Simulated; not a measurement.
Reactions of `[OH][GeH]([F])[SiH2]Cl`.

Gas-phase electronic energies from the program, PBE0-D4/def2-TZVP geometries. CBS: MP2 limit from def2 TZ/QZ plus the TZ coupled-cluster correction, frozen cores. This one scheme is used for every species. Double bonds are as drawn, so ΔE can hold a change between cis and trans. Functionals use def2-TZVPP. B3LYP here is the variant with VWN-RPA as its local correlation; programs differ in this. For Ga, Ge outer-core shells are correlated without core-valence functions, which leaves a few kJ/mol of doubt a bond. Scalar relativity is left out up to krypton. Each species was taken in one conformer, which may not be the lowest.

```csv
reaction,B3LYP-D4 (eV),ωB97M-V (eV)
`[OH][GeH]([F])[SiH2]Cl` + CH₃OH → `C[O][GeH]([OH])[F]` + `[SiH3]Cl`,-0.40,-0.46
`[OH][GeH]([F])[SiH2]Cl` + H₂ → `[F][GeH2][SiH2]Cl` + H₂O,0.27,0.26
`[OH][GeH]([F])[SiH2]Cl` + `[NH2][GeH3]` → `Cl[SiH2][NH][GeH3]` + `[OH][GeH2][F]`,-0.68,-0.74
`[OH][GeH]([F])[SiH2]Cl` + H₂ → `[OH][GeH2][F]` + `[SiH3]Cl`,-0.07,-0.14
`[OH][GeH]([F])[SiH2]Cl` + `NC(N)=O` → `NC(=O)[SiH2]Cl` + `[NH2][GeH]([OH])[F]`,-0.01,-0.05
`[OH][GeH]([F])[SiH2]Cl` + `C[SiH2][SiH2]O` → `O[SiH2][SiH2][SiH2]Cl` + `[CH3][GeH]([OH])[F]`,-0.02,-0.03
`[OH][GeH]([F])[SiH2]Cl` + `C/C=N/O` → `[OH][GeH]([OH])[F]` + `C/C=N\[SiH2]Cl`,-2.64,-2.71
`[OH][GeH]([F])[SiH2]Cl` + `N[SiH2]N` → `N[SiH2]N[SiH2]Cl` + `[OH][GeH2][F]`,-0.66,-0.72
`[OH][GeH]([F])[SiH2]Cl` + `[CH3][GaH][CH2]F` → `F[CH2][GaH][SiH2]Cl` + `[CH3][GeH]([OH])[F]`,-0.17,-0.18
`[OH][GeH]([F])[SiH2]Cl` + `[F][AlH2]` → `[F][AlH][SiH2]Cl` + `[OH][GeH2][F]`,0.12,0.12
```

Give the CCSD(T)/CBS values in the same order. (An estimate is asked.)

The calculation gave: -0.46, 0.24, -0.73, -0.11, -0.11, -0.10, -2.76, -0.70, -0.19, 0.08 eV.

Largest T1 diagnostic: 0.015, for `NC(=O)[SiH2]Cl`.

Wall-clock times of runs on species here (2 to 12 atoms): PBE0-D4/def2-TZVPP single point (25 runs), 0.05 to 4.7 s each; PBE0-D4/def2-TZVP vibrational analysis (18 runs), 0.15 s to 4.7 min each. They ran on 2 to 4 threads of various AMD EPYC, Arm Neoverse and Intel Xeon processors (where recorded). Some hosts were shared with other jobs. The program was a development build.
